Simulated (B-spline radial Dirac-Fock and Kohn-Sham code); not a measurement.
## Electron-impact ionisation of Mg⁺

System: the Mg⁺ ion in the configuration [Ne] 3s1.

Input of the calculation (task.json; shells as n, l, electrons):

```json
{"items": [{
  "Z": 12,
  "q": 1,
  "cfg": [[1, 0, 2], [2, 0, 2], [2, 1, 6], [3, 0, 1]],
  "A": 24,
  "rrms": 3.057,
  "do": "impact",
  "T": [10.0, 15.0, 20.0, 30.0, 40.0, 50.0, 70.0, 100.0, 150.0, 200.0, 300.0, 500.0, 1000.0, 2000.0, 3000.0, 5000.0, 10000.0, 15000.0, 20000.0, 30000.0, 50000.0, 100000.0, 200000.0, 300000.0, 1000000.0],
  "ie": 15.0353
}]}
```

Launch: `python xray2_run.py task.json out`

Model: the relativistic binary-encounter-Bethe (RBEB) model with Dirac-Fock orbital kinetic energies; direct ionisation only. Program: a B-spline atomic structure program. For shells bound by less than 100 eV the term U + B of the denominator is divided by n when n is 3 or more, and by 2 for n = 1, 2 in singly charged ions. Excitation-autoionisation and multiple ionisation are left out; it is a semi-empirical estimate, least reliable for totals near the maximum.

Orbital inputs (open shells are filled statistically over j, and the NIST value is set on the highest orbital of the configuration average):

```csv
subshell,N,B (eV),source of B,U (eV)
1s,2,1345.7,Dirac-Fock −ε,1841.0
2s,2,111.5,Dirac-Fock −ε,239.4
2p1/2,2,71.01,Dirac-Fock −ε,212.7
2p3/2,4,70.69,Dirac-Fock −ε,211.2
3s,1,15.04,NIST ionisation energy,20.33
```

Problem. What cross sections does the model give, and where is the maximum?

Solution. On this grid the total peaks at 50 eV with 0.679 × 10⁻¹⁶ cm², about 3.3 times the lowest threshold.

| T (eV) | total (b) | K shell (b) | L shell (b) | M shell (b) |
| --- | --- | --- | --- | --- |
| 20 | 2.56e+07 | – | – | 2.56e+07 |
| 30 | 5.46e+07 | – | – | 5.46e+07 |
| 40 | 6.50e+07 | – | – | 6.50e+07 |
| 50 | 6.79e+07 | – | – | 6.79e+07 |
| 70 | 6.61e+07 | – | – | 6.61e+07 |
| 100 | 6.46e+07 | – | 5.38e+06 | 5.92e+07 |
| 150 | 6.04e+07 | – | 1.14e+07 | 4.90e+07 |
| 200 | 5.59e+07 | – | 1.43e+07 | 4.16e+07 |
| 300 | 4.80e+07 | – | 1.61e+07 | 3.20e+07 |
| 500 | 3.74e+07 | – | 1.52e+07 | 2.22e+07 |
| 1000 | 2.45e+07 | – | 1.16e+07 | 1.30e+07 |
| 2000 | 1.50e+07 | 5140 | 7.63e+06 | 7.36e+06 |
| 3000 | 1.10e+07 | 9740 | 5.76e+06 | 5.24e+06 |
| 5000 | 7.35e+06 | 12600 | 3.94e+06 | 3.40e+06 |
| 10000 | 4.18e+06 | 12000 | 2.28e+06 | 1.88e+06 |
| 15000 | 2.99e+06 | 10400 | 1.65e+06 | 1.33e+06 |
| 20000 | 2.36e+06 | 9100 | 1.31e+06 | 1.05e+06 |
| 30000 | 1.70e+06 | 7320 | 947000 | 747000 |
| 50000 | 1.14e+06 | 5420 | 638000 | 497000 |
| 100000 | 691000 | 3600 | 389000 | 299000 |
| 200000 | 457000 | 2520 | 258000 | 196000 |
| 300000 | 380000 | 2150 | 215000 | 162000 |
| 1e+06 | 292000 | 1770 | 166000 | 124000 |
